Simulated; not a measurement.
A set of 12 reactions (ligand exchange), with CCSD(T)/CBS values in kJ/mol:

| reaction | ΔE |
| --- | --- |
| `C[O][Mg][Br]` + HCl → `C[O][Mg][Cl]` + HBr | 9.5 |
| `BC(O)[SiH2]C` + `OC(F)F` → `C[SiH2]OC(F)F` + `BCO` | -83.6 |
| `F[SiH2]C#C[SiH2]Cl` + `CO[SiH2]S` → `CO[SiH2]S[SiH2]Cl` + `C#C[SiH2]F` | -36.9 |
| `C[SiH2]N[PH][AlH2]` + `O[SiH3]` → `C[SiH2]O[SiH3]` + `N[PH][AlH2]` | -54.2 |
| `[NH2][Zn][O][SiH3]` + `O[SiH3]` → `[SiH3][O][Zn][O][SiH3]` + NH₃ | -43.6 |
| `C[S][SnH2][CH3]` + `CCO` → `CC[O][SnH2][CH3]` + CH₃SH | 36.6 |
| `[SiH3][SiH2][BH][GeH3]` + CH₃NH₂ → `CN[BH][GeH3]` + `[SiH3][SiH3]` | -163.5 |
| `O[SiH2]S` + `[NH2][AlH2]` → `O[SiH2][NH][AlH2]` + H₂S | -3.8 |
| `BBO[SiH](C)F` + `[OH][AlH2]` → `BB[O][AlH2]` + `C[SiH](O)F` | -1.4 |
| `F[CH](F)[AlH][SiH3]` + `N=CCl` → `[SiH3]/N=C/Cl` + `F[CH](F)[AlH2]` | -39.2 |
| `O[Si](F)(F)[SiH3]` + `O[SiH](O)O` → `O[SiH](O)O[Si](O)(F)F` + SiH₄ | -149.5 |
| `B[SiH](C)BF` + `C=N` → `B[SiH](C)N=C` + `BF` | -60.0 |

Calculated with an electronic-structure code (gas phase, PBE0-D4/def2-TZVP geometries, no zero-point term in ΔE). CBS: MP2 limit from def2 TZ/QZ plus the TZ coupled-cluster correction, frozen cores. This one scheme is used for every species. DFT in def2-TZVPP. B3LYP here is the variant with VWN-RPA as its local correlation; programs differ in this. def2 core potentials past Kr. For Br, Ge, Mg, Sn outer-core shells are correlated without core-valence functions, which leaves a few kJ/mol of doubt a bond. Scalar relativity is left out up to krypton. Each species was taken in one conformer, which may not be the lowest. Close contacts that the SMILES don't draw, and that count in the energies: O···B 1.68 Å in `BCO`; Al···F 1.99 Å in `F[CH](F)[AlH][SiH3]`; Al···F 1.96 Å in `F[CH](F)[AlH2]`.

Give the mean, mean absolute and largest difference (level minus CCSD(T)/CBS, kJ/mol) for: PBE0-D4, B3LYP-D4, ωB97M-V, B2PLYP, r2SCAN, PBE0, B3LYP, SCS-MP2/def2-TZVPP, CCSD/def2-TZVPP, CCSD(T)/def2-TZVPP, MP2/def2-QZVPP, SCS-MP2/def2-QZVPP, MP2/CBS(def2), CCSD/CBS(def2). (An estimate is asked.)

The calculation gave: 
| level | mean | mean absolute | largest |
| --- | --- | --- | --- |
| PBE0-D4 | 6.3 | 7.3 | 15.6 |
| B3LYP-D4 | -0.3 | 2.4 | 5.4 |
| ωB97M-V | -0.8 | 2.2 | -5.6 |
| B2PLYP | -1.4 | 3.9 | 9.6 |
| r2SCAN | 2.3 | 3.4 | 7.9 |
| PBE0 | 6.9 | 7.6 | 19.4 |
| B3LYP | 0.8 | 5.2 | 15.2 |
| SCS-MP2/def2-TZVPP | -4.2 | 5.3 | -11.7 |
| CCSD/def2-TZVPP | -1.2 | 2.6 | 6.9 |
| CCSD(T)/def2-TZVPP | -0.3 | 1.8 | 4.4 |
| MP2/def2-QZVPP | -3.0 | 4.2 | -12.7 |
| SCS-MP2/def2-QZVPP | -4.3 | 5.0 | -13.1 |
| MP2/CBS(def2) | -2.5 | 4.4 | -12.9 |
| CCSD/CBS(def2) | -0.8 | 1.3 | -3.1 |

The largest T1 diagnostic in the set is 0.015, for `[SiH3][O][Zn][O][SiH3]` (customary mark 0.02).

CCSD(T)/CBS is a level of theory with its own doubt, and the functionals carry their triple-zeta basis error, so these figures describe this set and don't rank the functionals.

Wall times of runs on species here (2 to 15 atoms): PBE0-D4/def2-TZVPP single point (47 runs), 0.2 to 16 s each on 2 to 4 threads, plus one NVIDIA H100 GPU for 4 of the runs; wB97M-V/def2-TZVPP single point (47 runs), 0.7 to 23 s each on 2 to 4 threads, plus one NVIDIA H100 GPU for 4 of the runs; MP2/def2-QZVPP single point (30 runs), 4.3 to 48 s each on 2 to 4 threads, plus one NVIDIA H100 GPU for 3 of the runs; PBE0-D4/def2-TZVP vibrational analysis (37 runs), 1.5 s to 6.1 min each on 2 to 4 threads, plus one NVIDIA H100 GPU for 3 of the runs. They ran on various AMD EPYC, Arm Neoverse and Intel Xeon processors (where recorded). Some hosts and some GPUs were shared with other jobs. The program was a development build.
